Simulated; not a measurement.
Species: N$_{2}$H$_{2}$, charge 0, singlet.
wB97X-D3(BJ)/def2-SVP geometry:
```
N
N 1 1.2678
H 1 1.0549 2 121.07
H 1 1.1125 3 171.10 2 -180.00
```
Charge 0, spin multiplicity 1.

Hartree-Fock and CCSD(T) correlation energies in hartree. UHF or UKS for unpaired electrons; spin-orbit terms are left out. Cores are frozen in correlated methods. No relativity. The T1 diagnostic of H2N2 (saddle point or complex, singlet) reaches 0.032 in the sets run. The restricted determinant of H2N2 (saddle point or complex, singlet) is unstable towards broken spin symmetry in at least one set run.

```
basis    X       E(HF)  E(corr, CCSD(T))
-------  -  ----------  ----------------
cc-pVTZ  3  -109.90004          -0.45569
cc-pVQZ  4  -109.90884          -0.48105
cc-pV5Z  5  -109.91125          withheld
```

### Question
Fit E(corr) = E∞ + A/X³ to X = 3 and 4, predict X = 5, and compare with the run.

### Answer
A = (-0.45569 - (-0.48105))/(1/27 - 1/64) = 1.1844; E∞ = -0.48105 - A/64 = -0.49956; at X = 5, E∞ + A/125 = -0.49008. The run gave -0.48981, 0.27 mEh above the prediction. The same form on X = 4 and 5 gives E∞ = -0.49900, 0.56 mEh above the first estimate.
